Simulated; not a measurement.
Consider the formal exchange of groups at a B–C bond: `F/C=C(\Cl)BS` + `[CH3][AlH][Cl]` → `[CH3][Al]([Cl])[BH]S` + `F/C=C/Cl`.

Program: an electronic-structure code. Geometries: PBE0-D4/def2-TZVP. ΔE: electronic, gas phase. CCSD(T)/CBS is the MP2 limit (def2-TZVPP, def2-QZVPP) plus CCSD(T) − MP2 in def2-TZVPP, frozen cores. Double bonds are as drawn, so ΔE can hold a change between cis and trans. Functionals use def2-TZVPP. Each species was taken in one conformer, which may not be the lowest.

| species | r2SCAN-D4 energy (Eh) |
| --- | --- |
| `F/C=C(\Cl)BS` | -1061.05914 |
| `[CH3][AlH][Cl]` | -743.16696 |
| `[CH3][Al]([Cl])[BH]S` | -1166.80936 |
| `F/C=C/Cl` | -637.39105 |

Problem. Work out ΔE.

Solution. ΔE = (-1166.80936) + (-637.39105) − (-1061.05914) − (-743.16696) = 0.02569 Eh = +0.70 eV. CCSD(T)/CBS gives +0.62 eV.

Largest T1 diagnostic among the species: 0.014.

The D4 term adds +0.04 eV with B3LYP and +0.02 eV with PBE0; it sums over pairs of atoms, weighted by their polarisabilities, and B3LYP, whose exchange is more repulsive, gets the larger term.

B3LYP here is the variant with VWN-RPA as its local correlation; programs differ in this.

Wall-clock times of runs on species here (6 to 10 atoms): PBE0-D4/def2-TZVPP single point (4 runs), 1.7 to 6.5 s each; CCSD(T)/def2-TZVPP single point (4 runs), 16 s to 3.4 min each. They ran on 2 to 4 threads of Arm Neoverse N1 or Arm Neoverse V1 (where recorded). Some hosts were shared, so the times are rough. The program was a development build.
